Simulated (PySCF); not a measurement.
H3AlCl3N, charge -1, doublet, at the geometry of the source list (a state made from the parent by changing its charge; the spin is typed, not shown lowest); B3LYP/6-31G run with PySCF.

PySCF was given this input:
```python
from pyscf import gto, scf, dft

mol = gto.Mole()
mol.atom = '''
    Al   -0.04960000    0.74120000    0.80280000
    Cl    1.94840000    1.19290000    0.93450000
    Cl   -0.86010000   -0.44240000    2.27100000
    Cl   -1.27960000    2.10790000   -0.10970000
    N     0.04790000   -0.71630000   -0.77580000
    H    -0.64000000   -0.51370000   -1.49750000
    H    -0.13590000   -1.65040000   -0.41690000
    H     0.96880000   -0.71920000   -1.20840000
'''
mol.basis = '6-31g'
mol.charge = -1
mol.spin = 1
mol.verbose = 4
mol.build()

mf = dft.UKS(mol)
mf.xc = 'b3lyp'
mf.level_shift = 1.0
mf.max_cycle = 100
mf.kernel()
```

Output, abridged:

```
PySCF version 2.14.0

[INPUT] verbose = 4
[INPUT] num. atoms = 8
[INPUT] num. electrons = 75
[INPUT] charge = -1
[INPUT] spin (= nelec alpha-beta = 2S) = 1
[INPUT] symmetry False subgroup None
[INPUT] Mole.unit = angstrom
[INPUT] Symbol           X                Y                Z      unit          X                Y                Z       unit  Magmom
[...]
nuclear repulsion = 425.540146965088
number of shells = 39
number of NR pGTOs = 218
number of NR cGTOs = 67
basis = 6-31g
ecp = {}

******** <class 'pyscf.dft.uks.UKS'> ********
method = UKS
initial guess = minao
damping factor = 0
level_shift factor = 1.0
DIIS = <class 'pyscf.scf.diis.CDIIS'>
diis_start_cycle = 1
diis_space = 8
diis_damp = 0
SCF conv_tol = 1e-09
SCF conv_tol_grad = None
SCF max_cycles = 100
direct_scf = True
direct_scf_tol = 1e-13
number electrons alpha = 38  beta = 37
XC library pyscf.dft.libxc version 7.1.2
    S. Lehtola, C. Steigemann, M. J. T. Oliveira, and M. A. L. Marques,  SoftwareX 7, 1–5 (2018)
XC functionals = b3lyp
    P. J. Stephens, F. J. Devlin, C. F. Chabalowski, and M. J. Frisch,  J. Phys. Chem. 98, 11623 (1994)
radial grids:
    Treutler-Ahlrichs [JCP 102, 346 (1995); DOI:10.1063/1.469408] (M4) radial grids

becke partition: Becke, JCP 88, 2547 (1988); DOI:10.1063/1.454033
pruning grids: <function nwchem_prune>
grids dens level: 3
symmetrized grids: False
atomic radii adjust function: <function treutler_atomic_radii_adjust>
small_rho_cutoff = 0
Set gradient conv threshold to 3.16228e-05
tot grids = 119152
init E= -1680.14099651701

cycle= 1 E= -1679.5123205616  delta_E= 0.629  |g|= 0.406  |ddm|= 2.93
cycle= 2 E= -1679.63009453586  delta_E= -0.118  |g|= 0.162  |ddm|= 0.92
cycle= 3 E= -1679.65291730706  delta_E= -0.0228  |g|= 0.0982  |ddm|= 0.45
cycle= 4 E= -1679.66278376542  delta_E= -0.00987  |g|= 0.0665  |ddm|= 0.385
cycle= 5 E= -1679.66825216533  delta_E= -0.00547  |g|= 0.049  |ddm|= 0.327
cycle= 6 E= -1679.67176162542  delta_E= -0.00351  |g|= 0.04  |ddm|= 0.285
cycle= 7 E= -1679.67428378524  delta_E= -0.00252  |g|= 0.034  |ddm|= 0.253
cycle= 8 E= -1679.6762643872  delta_E= -0.00198  |g|= 0.03  |ddm|= 0.233
cycle= 9 E= -1679.67779513759  delta_E= -0.00153  |g|= 0.0267  |ddm|= 0.207
cycle= 10 E= -1679.67896951237  delta_E= -0.00117  |g|= 0.0253  |ddm|= 0.187
cycle= 11 E= -1679.67991185387  delta_E= -0.000942  |g|= 0.0233  |ddm|= 0.165
cycle= 12 E= -1679.68064946451  delta_E= -0.000738  |g|= 0.0216  |ddm|= 0.146
cycle= 13 E= -1679.68124473268  delta_E= -0.000595  |g|= 0.0196  |ddm|= 0.128
cycle= 14 E= -1679.68168609547  delta_E= -0.000441  |g|= 0.0187  |ddm|= 0.112
cycle= 15 E= -1679.68204911077  delta_E= -0.000363  |g|= 0.0174  |ddm|= 0.0988
cycle= 16 E= -1679.68235034867  delta_E= -0.000301  |g|= 0.0159  |ddm|= 0.0875
cycle= 17 E= -1679.68258987234  delta_E= -0.00024  |g|= 0.0146  |ddm|= 0.077
cycle= 18 E= -1679.68277669001  delta_E= -0.000187  |g|= 0.0137  |ddm|= 0.0681
cycle= 19 E= -1679.68293459728  delta_E= -0.000158  |g|= 0.0127  |ddm|= 0.0607
cycle= 20 E= -1679.68306601061  delta_E= -0.000131  |g|= 0.0116  |ddm|= 0.0535
cycle= 21 E= -1679.68316677214  delta_E= -0.000101  |g|= 0.011  |ddm|= 0.0472
cycle= 22 E= -1679.68325443223  delta_E= -8.77e-05  |g|= 0.0102  |ddm|= 0.0424
cycle= 23 E= -1679.68332025899  delta_E= -6.58e-05  |g|= 0.00995  |ddm|= 0.0378
cycle= 24 E= -1679.68338544974  delta_E= -6.52e-05  |g|= 0.00918  |ddm|= 0.0347
cycle= 25 E= -1679.68343852467  delta_E= -5.31e-05  |g|= 0.00868  |ddm|= 0.0321
cycle= 26 E= -1679.68348571039  delta_E= -4.72e-05  |g|= 0.00809  |ddm|= 0.0292
cycle= 27 E= -1679.68352226863  delta_E= -3.66e-05  |g|= 0.00773  |ddm|= 0.0257
cycle= 28 E= -1679.68355329585  delta_E= -3.1e-05  |g|= 0.00748  |ddm|= 0.0237
cycle= 29 E= -1679.68358189866  delta_E= -2.86e-05  |g|= 0.00715  |ddm|= 0.0219
cycle= 30 E= -1679.68360913883  delta_E= -2.72e-05  |g|= 0.00665  |ddm|= 0.0202
cycle= 31 E= -1679.68363041444  delta_E= -2.13e-05  |g|= 0.00643  |ddm|= 0.0186
[...]
cycle= 54 E= -1679.68380169968  delta_E= -1.25e-06  |g|= 0.00156  |ddm|= 0.00436
cycle= 55 E= -1679.68380272029  delta_E= -1.02e-06  |g|= 0.0016  |ddm|= 0.00407
cycle= 56 E= -1679.68380378681  delta_E= -1.07e-06  |g|= 0.00158  |ddm|= 0.00379
cycle= 57 E= -1679.68380466431  delta_E= -8.77e-07  |g|= 0.0016  |ddm|= 0.00363
cycle= 58 E= -1679.68380547262  delta_E= -8.08e-07  |g|= 0.0016  |ddm|= 0.00346
cycle= 59 E= -1679.68380641302  delta_E= -9.4e-07  |g|= 0.00153  |ddm|= 0.00355
cycle= 60 E= -1679.68380792519  delta_E= -1.51e-06  |g|= 0.00126  |ddm|= 0.00379
cycle= 61 E= -1679.68380862439  delta_E= -6.99e-07  |g|= 0.00125  |ddm|= 0.00331
cycle= 62 E= -1679.68380918762  delta_E= -5.63e-07  |g|= 0.00125  |ddm|= 0.00297
cycle= 63 E= -1679.68380960356  delta_E= -4.16e-07  |g|= 0.00128  |ddm|= 0.00274
cycle= 64 E= -1679.68381006323  delta_E= -4.6e-07  |g|= 0.00127  |ddm|= 0.00254
cycle= 65 E= -1679.68381057531  delta_E= -5.12e-07  |g|= 0.00122  |ddm|= 0.0024
cycle= 66 E= -1679.68381108747  delta_E= -5.12e-07  |g|= 0.00115  |ddm|= 0.00227
cycle= 67 E= -1679.68381158837  delta_E= -5.01e-07  |g|= 0.00105  |ddm|= 0.00213
cycle= 68 E= -1679.68381205979  delta_E= -4.71e-07  |g|= 0.000967  |ddm|= 0.00209
cycle= 69 E= -1679.68381246911  delta_E= -4.09e-07  |g|= 0.000886  |ddm|= 0.00199
cycle= 70 E= -1679.68381280257  delta_E= -3.33e-07  |g|= 0.000825  |ddm|= 0.00187
cycle= 71 E= -1679.68381308217  delta_E= -2.8e-07  |g|= 0.000778  |ddm|= 0.00173
cycle= 72 E= -1679.68381326913  delta_E= -1.87e-07  |g|= 0.000778  |ddm|= 0.00162
cycle= 73 E= -1679.68381344672  delta_E= -1.78e-07  |g|= 0.000769  |ddm|= 0.00153
cycle= 74 E= -1679.68381363023  delta_E= -1.84e-07  |g|= 0.00074  |ddm|= 0.00143
cycle= 75 E= -1679.68381379817  delta_E= -1.68e-07  |g|= 0.000712  |ddm|= 0.00135
cycle= 76 E= -1679.68381395449  delta_E= -1.56e-07  |g|= 0.000689  |ddm|= 0.00131
cycle= 77 E= -1679.68381409726  delta_E= -1.43e-07  |g|= 0.00066  |ddm|= 0.00124
cycle= 78 E= -1679.68381423932  delta_E= -1.42e-07  |g|= 0.000622  |ddm|= 0.00119
cycle= 79 E= -1679.68381436825  delta_E= -1.29e-07  |g|= 0.000586  |ddm|= 0.00115
cycle= 80 E= -1679.68381447376  delta_E= -1.06e-07  |g|= 0.000562  |ddm|= 0.0011
cycle= 81 E= -1679.68381453609  delta_E= -6.23e-08  |g|= 0.000571  |ddm|= 0.00105
cycle= 82 E= -1679.68381466993  delta_E= -1.34e-07  |g|= 0.000501  |ddm|= 0.00101
cycle= 83 E= -1679.68381479872  delta_E= -1.29e-07  |g|= 0.000428  |ddm|= 0.000992
cycle= 84 E= -1679.6838148834  delta_E= -8.47e-08  |g|= 0.000388  |ddm|= 0.000917
cycle= 85 E= -1679.6838149483  delta_E= -6.49e-08  |g|= 0.000362  |ddm|= 0.00084
cycle= 86 E= -1679.6838150002  delta_E= -5.19e-08  |g|= 0.000349  |ddm|= 0.000798
cycle= 87 E= -1679.68381504627  delta_E= -4.61e-08  |g|= 0.000336  |ddm|= 0.000749
cycle= 88 E= -1679.68381508854  delta_E= -4.23e-08  |g|= 0.000319  |ddm|= 0.0007
cycle= 89 E= -1679.68381513509  delta_E= -4.65e-08  |g|= 0.000293  |ddm|= 0.000699
cycle= 90 E= -1679.68381518105  delta_E= -4.6e-08  |g|= 0.000258  |ddm|= 0.000688
cycle= 91 E= -1679.68381522209  delta_E= -4.1e-08  |g|= 0.000227  |ddm|= 0.000674
cycle= 92 E= -1679.6838152514  delta_E= -2.93e-08  |g|= 0.000211  |ddm|= 0.000611
cycle= 93 E= -1679.68381527857  delta_E= -2.72e-08  |g|= 0.000193  |ddm|= 0.00056
cycle= 94 E= -1679.68381529706  delta_E= -1.85e-08  |g|= 0.000191  |ddm|= 0.000507
cycle= 95 E= -1679.68381531267  delta_E= -1.56e-08  |g|= 0.00019  |ddm|= 0.000474
cycle= 96 E= -1679.68381532893  delta_E= -1.63e-08  |g|= 0.000182  |ddm|= 0.000446
cycle= 97 E= -1679.68381534204  delta_E= -1.31e-08  |g|= 0.00018  |ddm|= 0.000426
cycle= 98 E= -1679.68381535363  delta_E= -1.16e-08  |g|= 0.000175  |ddm|= 0.000398
cycle= 99 E= -1679.68381536518  delta_E= -1.15e-08  |g|= 0.000171  |ddm|= 0.00038
cycle= 100 E= -1679.68381537721  delta_E= -1.2e-08  |g|= 0.000162  |ddm|= 0.000371
SCF not converged.
SCF energy = -1679.68381537721 after 100 cycles  <S^2> = 0.75078831  2S+1 = 2.0007882
```

The run did not converge; its last values are not results.
